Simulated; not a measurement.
Values are calculated unless marked as measured or tabulated.
The lawrencium ion Lr+, 102 electrons, occupied as [Rn] 5f14 6d2 (not the ground configuration). Level of theory: Dirac Kohn-Sham, PBE, spin-unpolarised, spherical densities, point nucleus; open shells fill j = l - 1/2 first (a radial shooting solver on a logarithmic mesh with Libxc functionals).

Normalised radial functions P(r) = r R(r) (large component), r in bohr:

| r | 5d5/2 | 6d3/2 | 7p1/2 |
|---|---|---|---|
| 0.0006781 | 0.0000 | 0.0000 | 0.0044 |
| 0.0009338 | 0.0000 | 0.0000 | 0.0056 |
| 0.001296 | 0.0001 | 0.0001 | 0.0073 |
| 0.001785 | 0.0001 | 0.0001 | 0.0095 |
| 0.002478 | 0.0004 | 0.0002 | 0.0126 |
| 0.00344 | 0.0009 | 0.0005 | 0.0169 |
| 0.004737 | 0.0022 | 0.0010 | 0.0224 |
| 0.006576 | 0.0053 | 0.0020 | 0.0298 |
| 0.009056 | 0.0124 | 0.0042 | 0.0384 |
| 0.01257 | 0.0285 | 0.0089 | 0.0475 |
| 0.01745 | 0.0627 | 0.0180 | 0.0534 |
| 0.02403 | 0.1275 | 0.0341 | 0.0499 |
| 0.03336 | 0.2414 | 0.0609 | 0.0291 |
| 0.04595 | 0.3976 | 0.0950 | -0.0111 |
| 0.06378 | 0.5473 | 0.1232 | -0.0579 |
| 0.08854 | 0.5368 | 0.1100 | -0.0703 |
| 0.1219 | 0.2011 | 0.0244 | -0.0131 |
| 0.1693 | -0.4217 | -0.1121 | 0.0802 |
| 0.2331 | -0.8008 | -0.1701 | 0.0851 |
| 0.3236 | -0.3503 | -0.0326 | -0.0489 |
| 0.4492 | 0.7317 | 0.2016 | -0.1442 |
| 0.6186 | 1.3786 | 0.2399 | -0.0181 |
| 0.8588 | 1.1094 | -0.0265 | 0.1958 |
| 1.183 | 0.5054 | -0.3795 | 0.2091 |
| 1.642 | 0.1274 | -0.6026 | -0.0298 |
| 2.279 | 0.0164 | -0.6232 | -0.3461 |
| 3.138 | 0.0010 | -0.5021 | -0.5345 |
| 4.357 | 0.0000 | -0.3138 | -0.5055 |
| 6 | 0.0000 | -0.1448 | -0.3139 |
| 8.329 | 0.0000 | -0.0409 | -0.1138 |
| 11.56 | 0.0000 | -0.0059 | -0.0205 |

5d5/2: eigenvalue -155.49 eV, 2 radial nodes at r = 0.137, 0.363 bohr, <r> = 0.715 bohr, 90 % of the charge inside 1.04 bohr. 6d3/2: eigenvalue -7.019 eV, 3 radial nodes at r = 0.130, 0.339, 0.838 bohr, <r> = 2.74 bohr, 90 % of the charge inside 4.39 bohr. 7p1/2 (empty): eigenvalue -6.388 eV, 5 radial nodes at r = 0.0425, 0.128, 0.293, 0.635, 1.59 bohr, <r> = 4.18 bohr, 90 % of the charge inside 6.17 bohr.

Timing: the calculation behind this needed 0.23 s of wall time on one thread (processor not recorded).
